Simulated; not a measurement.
Geometry optimisation, DFT PBE-D3(BJ), scalar-relativistic, plane waves, PAW.

Input file:

```yaml
accuracy: low
crystal:
  lattice:
    - [6.738664, 0.0, 0.0]
    - [0.0, 6.738664, 0.0]
    - [0.0, 0.0, 6.738664]
  atoms:
    - { symbol: O, position: [0.4876874, 0.7106454, 0.9643951] }
    - { symbol: H, position: [0.4816506, 0.6216325, 1.0770863] }
    - { symbol: H, position: [0.5783723, 0.6457938, 0.8736781] }
    - { symbol: O, position: [0.23396, 0.6402595, 0.2828337] }
    - { symbol: H, position: [0.1215745, 0.6846575, 0.2050048] }
    - { symbol: H, position: [0.200173, 0.5052727, 0.3188339] }
    - { symbol: O, position: [0.6908993, 0.192651, 0.6008365] }
    - { symbol: H, position: [0.6697876, 0.0572079, 0.5576106] }
    - { symbol: H, position: [0.5899616, 0.2675385, 0.531105] }
    - { symbol: O, position: [0.6435485, 0.2201508, 0.2214866] }
    - { symbol: H, position: [0.7786396, 0.2035163, 0.267668] }
    - { symbol: H, position: [0.568628, 0.1241559, 0.2978472] }
    - { symbol: O, position: [0.1566161, 0.5685106, 0.7160936] }
    - { symbol: H, position: [0.1294658, 0.7066691, 0.6872125] }
    - { symbol: H, position: [0.0525671, 0.5310843, 0.8079201] }
    - { symbol: O, position: [0.3069068, 0.0600063, 0.7689536] }
    - { symbol: H, position: [0.4255502, 0.0972919, 0.6968941] }
    - { symbol: H, position: [0.3088553, -0.0837018, 0.7671602] }
    - { symbol: O, position: [0.8358575, 0.7613145, 0.218225] }
    - { symbol: H, position: [0.8743706, 0.8996409, 0.2117761] }
    - { symbol: H, position: [0.8031502, 0.7279531, 0.0822975] }
    - { symbol: O, position: [1.0047011, 0.1436557, 0.0853255] }
    - { symbol: H, position: [0.9428943, 0.2734207, 0.085271] }
    - { symbol: H, position: [1.0015489, 0.103582, -0.0526716] }
    - { symbol: Mg, position: [0.6118019, 0.6466941, 0.5141906] }
    - { symbol: Cl, position: [0.0331358, 0.1905494, 0.4743] }
    - { symbol: Cl, position: [0.342628, 0.021504, 0.120393] }
basis:
  ecutwfc: 420.0
kpoints:
  mp_grid: { grid: [1, 1, 1] }
hamiltonian:
  xc: pbe
  dispersion: d3bj
scf:
  occupations: { method: fermi_dirac, width: 0.02 }
  lower_state_search: "off"
relax:
  f_tol: 0.3
  max_steps: 15
  adjacent_minimum: "off"
```

Command:

```bash
$ dft run input.yaml --threads 1 --pin off --max-ram 3072MiB --backend cpu --events-out ev --progress --plain --runs-dir out
```

Problem. Where does it end, and by what steps?

Solution. It did not converge within its limit. Limits of this set-up: coarse k mesh, low accuracy level. After 14 steps the energy has fallen by 13.482 eV; Mg25 moved furthest, 2.09 Å. Joined: O1–Mg25 (3.18 → 2.03 Å), O4–Mg25 (2.99 → 2.02 Å), O10–Mg25 (3.49 → 2.02 Å), Mg25–Cl27 (4.09 → 2.38 Å).

| step | energy less start (eV) | largest force component (eV/Å) | accepted |
| --- | --- | --- | --- |
| 0 | 0.0000 | 2.281 | yes |
| 1 | -1.7093 | 1.610 | yes |
| 2 | -3.2667 | 2.492 | yes |
| 3 | -4.6534 | 1.828 | yes |
| 4 | -5.9927 | 1.620 | yes |
| 5 | -7.1247 | 1.817 | yes |
| 6 | -8.4113 | 1.647 | yes |
| 7 | -9.6139 | 1.114 | yes |
| 8 | -10.7985 | 1.139 | yes |
| 9 | -11.4528 | 1.675 | yes |
| 10 | -11.9550 | 1.172 | yes |
| 11 | -12.4488 | 0.989 | yes |
| 12 | -12.8968 | 0.920 | yes |
| 13 | -13.2355 | 1.091 | yes |
| 14 | -13.4823 | 2.928 | yes |

```xyz
27
Lattice="6.7387 0.0000 0.0000 0.0000 6.7387 0.0000 0.0000 0.0000 6.7387" Properties=species:S:1:pos:R:3
O 3.549 3.971 6.176
H 2.589 4.030 5.861
H 3.845 3.121 5.761
O 1.776 3.834 1.848
H 1.077 4.506 1.741
H 1.319 3.047 2.269
O 3.937 1.631 4.817
H 4.802 1.247 5.104
H 4.062 1.860 3.865
O 4.330 2.563 2.041
H 5.281 2.346 2.334
H 3.925 1.714 1.710
O 0.924 4.073 5.374
H 1.016 4.895 4.780
H 0.667 3.355 4.642
O 1.760 -0.046 5.340
H 2.401 0.596 4.934
H 2.240 -0.259 6.192
O 5.709 5.030 1.238
H 5.821 6.017 1.163
H 5.851 4.760 0.281
O 6.240 0.679 -0.111
H 6.507 1.333 0.560
H 7.077 0.516 -0.631
Mg 3.678 4.374 1.424
Cl 0.149 1.798 3.179
Cl 2.967 -0.093 1.544
```

Run time: 31 s on 1 thread of AMD EPYC 7B13 (Zen 3), on a shared host, peak memory 0.46 GiB.
